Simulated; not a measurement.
The numbers below are computed, except where a source is named.
All-electron atom: the protactinium ion Pa3+ in [Rn] 5f2.

Code: a radial shooting solver on a logarithmic mesh with Libxc functionals. Model: scalar-relativistic Kohn-Sham, r2SCAN, spin-unpolarised, spherical densities, finite nucleus; meta-GGA in the generalised Kohn-Sham scheme; Fermi nuclear charge, rms radius 5.6995 fm.

Energy parts (eV):
| part | energy |
|---|---|
| total | -739945.41 |
| kinetic | 865340.30 |
| electron-nucleus | -1866771.23 |
| Hartree | 274067.91 |
| exchange-correlation | -12582.40 |

Orbitals (lengths in bohr, moments of r in powers of bohr):
orbital  occ.  eigenvalue (eV)      <r>
1s          2        -113039.7  0.01388
2s          2        -21102.16  0.05826
2p          6        -17607.60  0.05413
3s          2        -5338.585   0.1502
3p          6        -4362.028   0.1542
3d         10        -3496.072   0.1403
4s          2        -1375.208   0.3258
4p          6        -1054.855   0.3502
4d         10        -725.0629   0.3640
4f         14        -374.2753   0.3623
5s          2        -320.9402   0.6840
5p          6        -222.8757   0.7688
5d         10        -117.0229   0.9071
5f          2         -23.6729    1.481
6s          2         -68.7836    1.512
6p          6         -44.8364    1.821

The highest occupied level is 5f at -23.673 eV. The electron density at the nucleus is 6.295e+06 e/bohr^3 (large components only). For comparison, the ionisation energy in NIST's Atomic Spectra Database is 30.9 eV (semi-empirical). In exact Kohn-Sham theory the highest level is minus the ionisation energy, but local and semilocal functionals leave it too shallow, through self-interaction and a potential that decays too fast; potentials with the right tail come closer. Summed over all electrons, <r^2> = 52.28 bohr^2, which gives a Langevin (diamagnetic) susceptibility term of -41.4 x 10^-6 cm^3/mol. The density falls to 0.001 e/bohr^3 at r = 3.62 bohr.

Beside tabulated values, note that spin-unpolarised runs miss the spin-polarisation part of the exchange energy of open shells, and scalar-relativistic runs lack spin-orbit coupling.

Time and hardware: the run behind this took 0.15 s of wall time on one thread (processor not recorded).
